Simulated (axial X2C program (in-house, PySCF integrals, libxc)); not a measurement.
# TsC⁺: a run with one poor setting

All values were computed with an in-house relativistic program for diatomic molecules. Spin-free means the one-electron spin-free X2C Hamiltonian. Basis: Ts dyall-v2z [12s14p10d6f], C dyall-v2z [6s5p1d] (cores contracted in-house); Gaussian nuclei, density fitting, unrestricted open shells. Masses: Ts 294 u (mass number), C 12.000 u.

One setting of this run was spoiled on purpose, so its numbers are not properties of TsC⁺. Level: HF, spin-free; state M_S = 0, Λ = 0 (closed shell).

| R (Å) | E − E(lowest point) (eV) | SCF iterations |
| --- | --- | --- |
| 1.956 | not converged | 10 |
| 2.003 | not converged | 10 |
| 2.046 | not converged | 10 |
| 2.113 | not converged | 10 |
| 2.181 | not converged | 10 |
| 2.248 | not converged | 10 |
| 2.327 | not converged | 10 |
| 2.405 | not converged | 10 |
| 2.506 | not converged | 10 |
| 2.630 | not converged | 10 |
| 2.810 | not converged | 10 |

Output at the reference distance:

```
spin-free X2C-1e  HF
basis functions 172  fitting functions 977  grid points 5079
iter        total energy     max residual
   1     -53069.953231161     3.71e+00
   2     -53070.013674818     2.29e-02
   3     -53070.013376392     2.23e-02
   4     -53070.021455285     7.27e-03
   5     -53070.023133917     4.11e-03
   6     -53070.023795513     6.20e-03
   7     -53070.024225268     3.37e-03
   8     -53070.024589940     2.77e-03
   9     -53070.024673849     9.60e-04
  10     -53070.024681025     1.53e-04
NOT converged
one-electron -71300.22686401  Coulomb 18840.00737470  exact exchange -775.05537080  xc functional 0.00000000  nuclear repulsion 165.25017885
```

Problem. Which setting was spoiled?
A. an excited determinant was followed
B. density fitting set too sparse
C. integration grid too coarse
D. too few iterations allowed
E. virtual space cut too low

Solution. D. Too few iterations allowed: 5 iterations an attempt, two attempts.

Of two timed runs behind this (inputs of 2 atoms; 1 unconverged or failed), the shorter lasted 3.4 s of wall time and the longer 56 s, on one thread of Arm Neoverse N1. The hosts were shared, so the times are rough.
